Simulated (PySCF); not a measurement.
Predicted microwave data (PBE0/pcSseg-1 in PySCF (dipole) on a GFN2-xTB geometry, gas phase) for one isomer of C4H13FSSi2:

| Property | Result |
| --- | --- |
| Rotational constants | A = 2182, B = 509.3, C = 451.8 MHz |
| Dipole components | \|μa\| = 1.27 D, \|μb\| = 1.16 D, \|μc\| = 0.58 D |
| Inertial defect | -105.47 u·Å² |
| κ | -0.93 |

Problem. Which structure is it? (One computed conformer of each.)
A. `[CH3:1][CH2:2][S:3][Si@@H:4]([CH2:5][F:6])[CH2:7][SiH3:8]` with C1–C2–S3–Si4 82°, C2–S3–Si4–C5 62°, S3–Si4–C5–F6 166°, S3–Si4–C7–Si8 -62°
B. `[CH3:1][C@H:2]([SH:3])[CH2:4][SiH2:5][SiH2:6][CH2:7][F:8]` with C1–C2–S3–H -64°, C1–C2–C4–Si5 174°, C2–C4–Si5–Si6 44°, C4–Si5–Si6–C7 55°, Si5–Si6–C7–F8 -52°
C. `[CH3:1][S:2][Si@@H:3]([F:4])[CH2:5][C@@H:6]([CH3:7])[SiH3:8]` with C1–S2–Si3–F4 42°, S2–Si3–C5–C6 46°, Si3–C5–C6–C7 64°
D. `[CH3:1][CH2:2][Si@H:3]([CH2:4][F:5])[S:6][CH2:7][SiH3:8]` with C1–C2–Si3–C4 58°, C2–Si3–C4–F5 54°, C2–Si3–S6–C7 -60°, Si3–S6–C7–Si8 -177°
E. `[CH3:1][C:2]([CH3:3])([CH2:4][SH:5])[SiH2:6][SiH2:7][F:8]` with C1–C2–C4–S5 59°, C2–C4–S5–H 75°, C1–C2–Si6–Si7 56°, C2–Si6–Si7–F8 60°

Solution. D. It is CC[Si@H](CF)SC[SiH3], a near-prolate asymmetric top, point group C1. The candidates at the same level (rigid rotor, commonest isotopes):

| SMILES | A (MHz) | B (MHz) | C (MHz) | μa (D) | μb (D) | μc (D) | Δ (u·Å²) | point group | rotor |
| --- | --- | --- | --- | --- | --- | --- | --- | --- | --- |
| CC[Si@H](CF)SC[SiH3] | 2182 | 509.3 | 451.8 | 1.27 | 1.16 | 0.58 | -105.47 | C1 | near-prolate asymmetric top |
| CS[Si@@H](F)C[C@@H](C)[SiH3] | 2079 | 545.6 | 499.1 | 0.02 | 0.20 | 0.95 | -156.74 | C1 | near-prolate asymmetric top |
| C[C@H](S)C[SiH2][SiH2]CF | 1454 | 728.5 | 635.3 | 0.49 | 0.21 | 1.06 | -245.71 | C1 | asymmetric top |
| CCS[Si@@H](CF)C[SiH3] | 1498 | 680.7 | 535.0 | 1.73 | 0.38 | 0.09 | -135.26 | C1 | asymmetric top |
| CC(C)(CS)[SiH2][SiH2]F | 1662 | 662.6 | 546.8 | 0.39 | 2.70 | 0.14 | -142.46 | C1 | asymmetric top |

`C[C@H](S)C[SiH2][SiH2]CF` has B 43 % too high; `CS[Si@@H](F)C[C@@H](C)[SiH3]` has C 10 % too high; `CCS[Si@@H](CF)C[SiH3]` has B 34 % too high; `CC(C)(CS)[SiH2][SiH2]F` has B 30 % too high. No structure here is proved a minimum.

Timing: 5 timed runs behind this (PBE0/pcSseg-1 NMR shielding; inputs of 21 atoms) needed 34 s to 2.1 min of wall time each (median 75 s), on one thread of various Arm Neoverse and Intel Xeon processors. The hosts were shared, so the times are rough.
